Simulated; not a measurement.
Species: Po4+. Configuration: [Kr] 4d10 4f14 5s2 5p5 5d10 6s2 7s1 (not the ground configuration). Calculated with a radial shooting solver on a logarithmic mesh with Libxc functionals: Dirac Kohn-Sham, revPBE, spin-unpolarised, spherical densities, finite nucleus; open shells are shared between the two j in proportion to 2j + 1; Fermi nuclear charge, rms radius 5.5628 fm.

Unscreened Slater integrals over Kohn-Sham orbitals (cm^-1). Large and small components are both included.

\begin{tabular}{lr}
integral & value \\ \hline
F0(7s1/2,7s1/2) & 53849 \\
F0(7s1/2,6s1/2) & 65328 \\
G0(7s1/2,6s1/2) & 3937.2 \\
F0(7s1/2,5d5/2) & 69192 \\
G2(7s1/2,5d5/2) & 4082.8 \\
F0(7s1/2,5d3/2) & 69371 \\
G2(7s1/2,5d3/2) & 3896.9 \\
F0(6s1/2,6s1/2) & 108770 \\
F0(6s1/2,5d5/2) & 126710 \\
G2(6s1/2,5d5/2) & 26302 \\
F0(6s1/2,5d3/2) & 127460 \\
G2(6s1/2,5d3/2) & 24171 \\
F0(5d5/2,5d5/2) & 173410 \\
F2(5d5/2,5d5/2) & 91920 \\
F4(5d5/2,5d5/2) & 62067 \\
F0(5d5/2,5d3/2) & 175860 \\
F2(5d5/2,5d3/2) & 93115 \\
G2(5d5/2,5d3/2) & 92941 \\
G4(5d5/2,5d3/2) & 62776 \\
F0(5d3/2,5d3/2) & 178440 \\
F2(5d3/2,5d3/2) & 94534 \\
\end{tabular}

Run time: the calculation behind this needed 0.23 s (wall time) on one thread of Arm Neoverse N1. The host was shared with other jobs, which can slow a run.
